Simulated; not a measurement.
Reactions of `N#[C][In]([F])[Cl]`.

Gas-phase electronic energies from the program, PBE0-D4/def2-TZVP geometries. CCSD(T)/CBS adds triple-zeta CCSD(T) − MP2 to the extrapolated MP2 energy (def2 sets, frozen cores). This one scheme is used for every species, atoms too. DFT in def2-TZVPP. Open shells (•) are unrestricted, without spin–orbit coupling. Spin–orbit coupling would lower the free atoms: a little for C, Cl, F; strongly for In. Elements past krypton have def2 core potentials. Bonds to Ga, In, Mo, Se, Sn are less sure, by a few kJ/mol each and by 10 to 20 or more in all where they break to atoms, as the def2 sets lack core-valence functions. Scalar relativity is left out up to krypton. Each species was taken in one conformer, which may not be the lowest.

```json
{"reaction": "`N#[C][In]([F])[Cl]` + H–F → `[F][In]([F])[Cl]` + `C#N`", "CCSD(T)/CBS(def2) (kJ/mol)": "-15"}
{"reaction": "`N#[C][In]([F])[Cl]` + CH₄ → `[CH3][In]([F])[C]#N` + HCl", "CCSD(T)/CBS(def2) (kJ/mol)": "?"}
{"reaction": "`N#[C][In]([F])[Cl]` + CH₄ → `[CH3][In]([Cl])[C]#N` + H–F", "CCSD(T)/CBS(def2) (kJ/mol)": "47"}
{"reaction": "`N#[C][In]([F])[Cl]` + `BF` → `N#CBF` + `[F][InH][Cl]`", "CCSD(T)/CBS(def2) (kJ/mol)": "?"}
{"reaction": "`N#[C][In]([F])[Cl]` + `[SeH][SnH3]` → `[F][In]([Cl])[SeH]` + `N#[C][SnH3]`", "CCSD(T)/CBS(def2) (kJ/mol)": "-42"}
{"reaction": "`N#[C][In]([F])[Cl]` → C• + Cl• + F• + In• + N•", "CCSD(T)/CBS(def2) (kJ/mol)": "1859"}
{"reaction": "`N#[C][In]([F])[Cl]` + H₂Se → `[F][In]([Cl])[SeH]` + `C#N`", "CCSD(T)/CBS(def2) (kJ/mol)": "-93"}
{"reaction": "`N#[C][In]([F])[Cl]` + `O=C/C=C\\O` → `[F][In-]1([Cl])[O]C=CC=[O+]1` + `C#N`", "CCSD(T)/CBS(def2) (kJ/mol)": "?"}
{"reaction": "`N#[C][In]([F])[Cl]` + `C[N]=[Mo](=[O])([OH])[F]` → `N#[C][In]([F])[F]` + `C[N]=[Mo](=[O])([OH])[Cl]`", "CCSD(T)/CBS(def2) (kJ/mol)": "49"}
{"reaction": "`N#[C][In]([F])[Cl]` + `C#[C][GaH][Cl]` → `C#[C][In]([F])[Cl]` + `N#[C][GaH][Cl]`", "CCSD(T)/CBS(def2) (kJ/mol)": "-5"}
```

(1) Fill in the missing values. (Best estimate.)

Largest T1 diagnostic: 0.022, for `C[N]=[Mo](=[O])([OH])[F]`.

Results:

(1) The calculation gave: `N#[C][In]([F])[Cl]` + CH₄ → `[CH3][In]([F])[C]#N` + HCl: +105.2 kJ/mol; `N#[C][In]([F])[Cl]` + `BF` → `N#CBF` + `[F][InH][Cl]`: -27.1 kJ/mol; `N#[C][In]([F])[Cl]` + `O=C/C=C\O` → `[F][In-]1([Cl])[O]C=CC=[O+]1` + `C#N`: -118.2 kJ/mol.

Wall times of runs on species here (2 to 11 atoms): PBE0-D4/def2-TZVPP single point (23 runs), 0.15 to 6 s each on 2 to 8 threads, plus one NVIDIA H100 GPU for one of the runs; PBE0-D4/def2-TZVP relaxation (23 runs), 0.65 to 48 s each on 2 to 8 threads, plus one NVIDIA H100 GPU for 2 of the runs; CCSD(T)/def2-TZVPP single point (23 runs), 0.25 s to 6.8 min each on 2 to 8 threads, plus one NVIDIA H100 GPU for 4 of the runs; PBE0-D4/def2-TZVP vibrational analysis (23 runs), 1.2 s to 4.8 min each on 2 to 8 threads, plus one NVIDIA H100 GPU for 2 of the runs. They ran on various AMD EPYC and Arm Neoverse processors (where recorded). Some hosts and some GPUs were shared with other jobs. The program was a development build.
